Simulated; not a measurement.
The numbers below are computed, except where a source is named.
Fractional charge and spin in the 7s shell of livermorium: the spin-up occupation runs from 0 to 1 and the spin-down occupation from 0 to 1; the fullest corner is Lv, [Rn] 5f14 6d10 7p(up 2, down 2) 7s(up 1, down 1). Level of theory: scalar-relativistic Kohn-Sham, r2SCAN, spin-polarised, spherical densities, finite nucleus; meta-GGA in the generalised Kohn-Sham scheme; Fermi nuclear charge, rms radius of each element as measured or else 0.836 A^(1/3) + 0.57 fm (a radial shooting solver on a logarithmic mesh with Libxc functionals). Energy (eV) above the fullest corner. The planes named below are the two flat planes that join the four corners, with an edge along up + down = one added electron.

| down \ up | 0 | 0.5 | 1 |
|---|---|---|---|
| 0 | 62.843 | 43.393 | 26.253 |
| 0.5 | 43.393 | 26.633 | 12.082 |
| 1 | 26.253 | 12.082 | 0.000 |

Corners above the fullest one (they belong to Lv+ and the next ion): (up 1, down 0) 26.253 eV, (up 0, down 1) 26.253 eV, (up 0, down 0) 62.843 eV. With half an added electron in each spin the energy lies 0.380 eV from the planes, and with half an added electron in spin up alone -1.155 eV. The planes are only a guide here: the flat-plane condition holds for ground states with one frontier orbital, while this shell lies below other occupied shells, so the corners above the fullest one are inner-hole states and not the ground states of those ions.

Time and hardware: 6 timed runs behind this took 0.32 s of wall time each, on one thread (processor not recorded).
